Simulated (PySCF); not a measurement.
# A parent and its derivatives

The calculation used TDDFT B3LYP/def2-SVPD, vertical, gas phase, core orbitals frozen in the response (PySCF 2.14.0, density-fitted response routines). Geometries: PBE0-D3(BJ)/def2-SVP; one conformer of each isolated species. Triplets are in the Tamm–Dancoff approximation. 'Strongest' means the level of largest summed f among the lowest 15 singlets; it needn't be the same kind of state in each. Relativistic effects are left out although some hold elements past zinc.

Parent: GeH2MeCl (`[H][Ge]([H])([CH3])[Cl]`), with lowest singlet excitation energy 6.70 eV, S1–T1 gap 0.40 eV, lowest triplet energy 6.30 eV, oscillator strength of the strongest level 0.21, mean static polarisability 59.0 au, HOMO–LUMO gap 7.81 eV. Its spectrum: 6.70 eV (f 0.017); 6.75 eV (f 0.020); 7.51 eV (f 0.018); 7.55 eV (f 0.001); 7.86 eV (f 0.005).

Task: How do these changes move the values? one ligand: Cl to NHtBu (`[H][Ge]([H])([CH3])[NH]C(C)(C)C`); one ligand: Cl to OSiMe3 (`[H][Ge]([H])([CH3])[O][Si](C)(C)C`); one ligand: Cl to NEt2 (`[H][Ge]([H])([CH3])[N](CC)CC`); one ligand: Cl to pyrrolidide (`[H][Ge]([H])([CH3])[N]1CCCC1`).

Result: 

| change | SMILES | Δ S1 (eV) | Δ S1−T1 (eV) | Δ T1 (eV) | Δ f (strongest) | Δ α (au) | Δ gap (eV) |
| --- | --- | --- | --- | --- | --- | --- | --- |
| one ligand: Cl to NHtBu | [H][Ge]([H])([CH3])[NH]C(C)(C)C | -1.18 | -0.24 | -0.94 | -0.17 | +44.2 | -1.38 |
| one ligand: Cl to OSiMe3 | [H][Ge]([H])([CH3])[O][Si](C)(C)C | +0.05 | -0.17 | +0.22 | -0.15 | +50.2 | -0.12 |
| one ligand: Cl to NEt2 | [H][Ge]([H])([CH3])[N](CC)CC | -1.66 | -0.33 | -1.33 | -0.16 | +44.7 | -1.91 |
| one ligand: Cl to pyrrolidide | [H][Ge]([H])([CH3])[N]1CCCC1 | -1.59 | -0.31 | -1.28 | -0.17 | +40.1 | -1.81 |

S1 falls most with one ligand: Cl to NEt2 (-1.66 eV), and it rises most with one ligand: Cl to OSiMe3 (+0.05 eV). S1 is simply the lowest singlet of each species and needn't be the same kind of state throughout. Over these 4 changes the shifts of S1 and of the HOMO–LUMO gap correlate with r = 1.00.

Lowest levels of each derivative:
- `[H][Ge]([H])([CH3])[NH]C(C)(C)C`: 5.52 eV (f 0.008); 5.78 eV (f 0.021); 6.07 eV (f 0.011)
- `[H][Ge]([H])([CH3])[O][Si](C)(C)C`: 6.75 eV (f 0.020); 7.00 eV (f 0.042); 7.00 eV (f 0.003)
- `[H][Ge]([H])([CH3])[N](CC)CC`: 5.04 eV (f 0.021); 5.44 eV (f 0.017); 5.62 eV (f 0.011)
- `[H][Ge]([H])([CH3])[N]1CCCC1`: 5.11 eV (f 0.028); 5.49 eV (f 0.005); 5.79 eV (f 0.016)

Without π bonds the low states may be Rydberg-like; a valence basis with one diffuse set may place them up to an eV too high.

Cost: 5 timed runs behind this (TDDFT B3LYP/def2-SVPD; inputs of 8 to 22 atoms) took 39 to 72 s of wall time each (median 50 s), on 1 to 2 threads of various Intel Xeon processors (where recorded). Some hosts were shared with other jobs.
